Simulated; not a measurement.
Born–Oppenheimer molecular dynamics of ClF$_{2}$H$_{3}$OSi (8 atoms, charge 0, multiplicity 1). It starts at the highest image of a converged band. Of that band: Neighbouring images differ by up to 2.4 eV, so the band resolves the path poorly. A vibrational analysis at the climbing image gives one clearly imaginary mode, 1871i cm⁻¹: a first-order saddle point.

Method: RHF/def2-SVP.

```
ensemble                      : NVE (velocity Verlet)
time step                     : 0.5 fs
steps asked                   : 200
starting velocities drawn for : 100 K
seed                          : 9247
```

First frame:

```xyz
8
Properties=species:S:1:pos:R:3
Si -0.027 0.251 0.033
O -0.200 0.260 1.789
H -0.374 -0.430 2.423
F 1.370 -0.279 -0.529
Cl -1.150 1.455 -1.185
F -0.868 -1.119 -0.113
H 0.774 1.604 0.648
H 0.490 1.154 1.591
```

Task: What does the run give?

Result: All steps were run.

| Quantity | Value |
| --- | --- |
| steps done | 200 |
| time covered | 100 fs |
| mean temperature over the second half | 2907 K |
| spread of the potential energy over the second half | 22.8 meV per atom |
| mean potential energy of the second half above the start | -272.2 meV per atom |

The conserved energy stayed within 0.5 meV per atom of its start (net change -0.27 meV per atom), so the integration is sound. The kinetic energy rose, since the run started high on the potential surface and went downhill. It ends in pieces (ClF2HOSi + H2), so much of that is their flight and rotation, not heat. A run of 0.1 ps of so small a system gives no equilibrium averages. The orbitals stay closed-shell, which can raise the energy where a bond breaks towards radicals; this wasn't checked here.

Task: What happens to the structure?

Result: Between its relaxed ends the band would form Si1–H7, O2–H8 and break Si1–O2, H7–H8. These pairs go: Si1–H7 1.69 → 10.83 Å, O2–H8 1.15 → 12.02 Å, Si1–O2 1.76 → 1.56 Å, H7–H8 1.08 → 0.78 Å. In the last frame they stand as before the step (other bonds may differ from the relaxed reactants and products). It ends as ClF2HOSi + H2. Pairs count as bonded within 1.25 times the sum of covalent radii (0.12 Å more for H–H). The details hang on the random start.

Task: How do temperature and energy run in time?

Result: 
```tsv
time (fs)	T (K)	potential energy less start (eV)	conserved less start (meV/atom)
0	100	0.000	0.00
8	54	0.036	0.01
16	636	-0.417	-0.17
24	2584	-1.930	-0.44
32	2629	-1.960	0.21
40	3487	-2.626	0.11
48	3151	-2.369	-0.30
56	3117	-2.343	-0.39
64	2566	-1.913	-0.07
72	2619	-1.953	0.08
80	2750	-2.054	0.14
88	3237	-2.434	-0.08
96	3088	-2.320	-0.31
```

Run time: 4.6 min on 1 thread of Intel(R) Xeon(R) Platinum 8488C (Sapphire Rapids), with other jobs on the host, peak memory 0.19 GiB.
